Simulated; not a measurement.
H2BN, charge +1, doublet, at a GFN2-xTB geometry (a state made from the parent by changing its charge; the spin is typed, not shown lowest); CCSD/cc-pVDZ.

A correct input:

Input for the program:
Input:
```yaml
crystal:
  periodic: [false, false, false]
  atoms:
    - {symbol: B, position_ang: [0.69541291, -0.01491515, 0.14279803]}
    - {symbol: N, position_ang: [-0.54762335, -0.00554107, -0.02815933]}
    - {symbol: H, position_ang: [1.84396603, 0.06106689, -0.11197348]}
    - {symbol: H, position_ang: [-1.48766710, 0.05229634, -0.40490136]}
basis:
  gaussian:
    orbitals: cc-pVDZ
total_charge: 1
magnetization: {spin_polarized: true, initial_magnetization: 1}
correlation: {method: ccsd}
```

It converges to -80.15942 Eh.

Edit:
```diff
 magnetization: {spin_polarized: true, initial_magnetization: 1}
-correlation: {method: ccsd}
+correlation: {method: ccsd, frozen_orbitals: {"B": 0}}
```

Problem. What happens when this is run?

Solution. frozen_orbitals names only one element. The program stops before any SCF cycle: `Error: "frozen_orbitals" has no count for N`.

Edit:
```diff
   gaussian:
-    orbitals: cc-pVDZ
+  orbitals: cc-pVDZ
 total_charge: 1
```

Problem. What does the program do after this edit?

Solution. The block under gaussian lost its indent. The program stops before any SCF cycle: `Error: YAML parse error: error: line 9 column 11: 'gaussian:' is empty; name the basis at 'orbitals', or remove the key`.

Edit:
```diff
     orbitals: cc-pVDZ
-total_charge: 1
+total_charge: 1.5
 magnetization: {spin_polarized: true, initial_magnetization: 1}
```

Problem. What does the program do after this edit?

Solution. The charge isn't a whole number. The program stops before any SCF cycle: `Error: invalid value for 'total_charge': a molecule in open space takes a whole number`.

Edit:
```diff
     orbitals: cc-pVDZ
-total_charge: 1
+total_charge: 2
 magnetization: {spin_polarized: true, initial_magnetization: 1}
```

Problem. What happens when this is run?

Solution. The charge was typed as 2. The program stops before any SCF cycle: `Error: a molecule whose nuclei and cores have a total charge of 14 cannot have a net charge of 2 together with 1 unpaired electrons`.
